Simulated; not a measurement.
Species: the plutonium ion Pu4+. Configuration: [Rn] 5f4. Method: scalar-relativistic Kohn-Sham, exchange-only PBE, spin-polarised, spherical densities, finite nucleus; open shells are filled with parallel spins first (spin-orbit coupling, left out, can overturn this in heavy ions); Fermi nuclear charge, rms radius 5.8948 fm; computed with a radial shooting solver on a logarithmic mesh with Libxc functionals.

Normalised radial functions P(r) = r R(r), r in bohr:

| r | 6s up | 5f up |
|---|---|---|
| 0.001785 | 0.1025 | 0.0000 |
| 0.002816 | 0.1251 | 0.0000 |
| 0.004443 | 0.1389 | 0.0000 |
| 0.006955 | 0.1284 | 0.0000 |
| 0.01097 | 0.0709 | 0.0002 |
| 0.01731 | -0.0461 | 0.0010 |
| 0.02731 | -0.1786 | 0.0050 |
| 0.04275 | -0.1817 | 0.0206 |
| 0.06745 | 0.0717 | 0.0749 |
| 0.1064 | 0.2914 | 0.2133 |
| 0.1666 | -0.0755 | 0.4193 |
| 0.2628 | -0.3816 | 0.4633 |
| 0.4146 | 0.3617 | 0.0119 |
| 0.6542 | 0.3333 | -0.7078 |
| 1.024 | -0.8358 | -0.9686 |
| 1.616 | -0.8565 | -0.6506 |
| 2.549 | -0.2101 | -0.2322 |
| 3.99 | -0.0120 | -0.0372 |
| 6.294 | -0.0001 | -0.0014 |

6s up: eigenvalue -89.283 eV, 5 radial nodes at r = 0.0148, 0.0611, 0.157, 0.345, 0.746 bohr, <r> = 1.38 bohr, 90 % of the charge inside 1.94 bohr. 5f up: eigenvalue -42.894 eV, 1 radial node at r = 0.418 bohr, <r> = 1.22 bohr, 90 % of the charge inside 1.91 bohr.

The run behind this needed 0.46 s of wall time on one thread (processor not recorded).
